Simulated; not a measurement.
The numbers are results of B3LYP-D3(BJ)/def2-SVP // PBE-D3(BJ)/def2-SVP, not measurements. Isolated molecules, 0 K electronic values unless said otherwise. One relaxed conformer stands for a flexible species; it need not be the lowest. B3LYP has the VWN-RPA correlation part, as in Gaussian.  In the def2 sets, heavy atoms carry core potentials.

Reference species: football cage [(HSn)11(methylSn)O14(OH)6]2+, five-coordinate site (charge +2, multiplicity 1).

* **HOMO**: -13.17 eV
* **HOMO–LUMO gap**: 5.49 eV

Changed species: football cage [(HSn)11(allylSn)O14(OH)6]2+, five-coordinate site (Y = allyl; the reference has Y = methyl).

Problem. Predict the effect on the HOMO and HOMO–LUMO gap.

Solution. the HOMO goes up by 1.58 eV, to -11.59 eV; the HOMO–LUMO gap falls by 1.54 eV, to 3.95 eV.
